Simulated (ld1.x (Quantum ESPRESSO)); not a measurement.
# Building the PAW potential for Ac (PBE, scalar-relativistic).

| Property | Result |
| --- | --- |
| Element | actinium (Ac) |
| Generator | ld1.x (Quantum ESPRESSO) 7.5 |
| Type | PAW |
| Functional | PBE |
| Relativity | scalar-relativistic |
| Frozen core | [Xe] 4f14 5d10 |
| Valence charge | 11 |
| Reference configuration | 6s2 6p6 6d1 7s2 7p0 |
| Partial waves | 6s (bound): rcut 2.70, rcutus 3.20 bohr; 7s (bound): rcut 2.70, rcutus 3.20 bohr; 6p (bound): rcut 2.70, rcutus 3.20 bohr; 7p (bound, empty): rcut 2.70, rcutus 3.20 bohr; 6d (bound): rcut 2.20, rcutus 2.95 bohr; 6d channel at 2.45 Ry: rcut 2.20, rcutus 2.95 bohr; 5f channel at -0.2 Ry: rcut 3.10, rcutus 3.35 bohr; 5f channel at 0.4 Ry: rcut 3.10, rcutus 3.35 bohr |
| Local potential | all-electron potential smoothed inside 2.95 bohr (lloc = -1) |
| Core correction | a·sin(br)/r model core, default radius (ld1.x builds one for every PAW set, though the input has nlcc=.false.) |
| Augmentation charge | PSQ, inside the norm-conserving radii |

All-electron outer shells of the reference configuration (PBE, scalar-relativistic, ld1.x):

```tsv
shell	level (eV)	outermost node (bohr)	outermost maximum (bohr)
5p	-175.13	0.43	0.75
5d	-80.13	0.45	0.86
6s	-40.59	0.84	1.45
6p	-20.12	0.95	1.75
7s	-3.94	1.90	3.76
6d	-2.25	1.17	2.65
7p	-1.18	2.40	5.20
```

Problem. Is a potential produced?

Solution. No. ld1.x (Quantum ESPRESSO) 7.5 stopped with "compute_chi: n is too large": near the origin the numerical χ = (ε − T − V_loc)φ did not join its small-r series within 0.05 bohr.

Cost: the run behind this lasted 0.19 s of wall time on one thread (processor not recorded).
